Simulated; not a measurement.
```yaml
crystal:
  periodic: [false, false, false]
  atoms:
    - {symbol: Cu, position_ang: [0.307002, -0.798374, 0.374400]}
    - {symbol: N, position_ang: [0.340659, -0.866617, 2.333516]}
    - {symbol: H, position_ang: [-0.599686, -0.798810, 2.752060]}
    - {symbol: H, position_ang: [0.903164, -0.108826, 2.749907]}
    - {symbol: H, position_ang: [0.747898, -1.751949, 2.671885]}
    - {symbol: Se, position_ang: [0.302063, -0.807128, -1.868896]}
    - {symbol: C, position_ang: [-0.400720, 1.023738, -2.189757]}
    - {symbol: H, position_ang: [-1.414591, 1.148590, -1.764886]}
    - {symbol: H, position_ang: [-0.458881, 1.164190, -3.286641]}
    - {symbol: H, position_ang: [0.273103, 1.795186, -1.771590]}
basis:
  gaussian: {orbitals: aug-cc-pVDZ}
hamiltonian: {xc: {name: M06-2X}}
scf: {omitted_lower_state_checks: [starts]}
```

```sh
$ dft run in.yaml --threads 4 --pin off --events-out ev --progress --plain --max-ram 3916MiB
```

Output, abridged:

```
Error: YAML parse error: error: line 16 column 19: hamiltonian.xc: no functional is named "M06-2X"; the names, which are not case-sensitive, are SVWN5, SPW92, PBE, PBE0, PBEsol, revPBE, revPBE0, RPBE, rPW86-PBE, HSE06, wPBEh, LC-wPBE, HISS, HF, BLYP, B3LYP, B3LYP5, BHLYP, CAM-B3LYP, r2SCAN, r2SCANh, r2SCAN0, r2SCAN50, B97, wB97, wB97X, wB97X-V, B97M-V, wB97M-V, B2PLYP, B2GP-PLYP, PBE0-DH, PBE-QIDH
14 | basis:
15 |   gaussian: {orbitals: aug-cc-pVDZ}
16 | hamiltonian: {xc: {name: M06-2X}}
17 | scf: {omitted_lower_state_checks: [starts]}
```

In this input the method's name isn't one that the program takes here. The input was rejected before any iteration.

Timing: the calculation behind this (10 atoms in its input) lasted 0.05 s of wall time on 4 threads of Arm Neoverse V1. The host was shared, so the time is rough. The program was a development build.
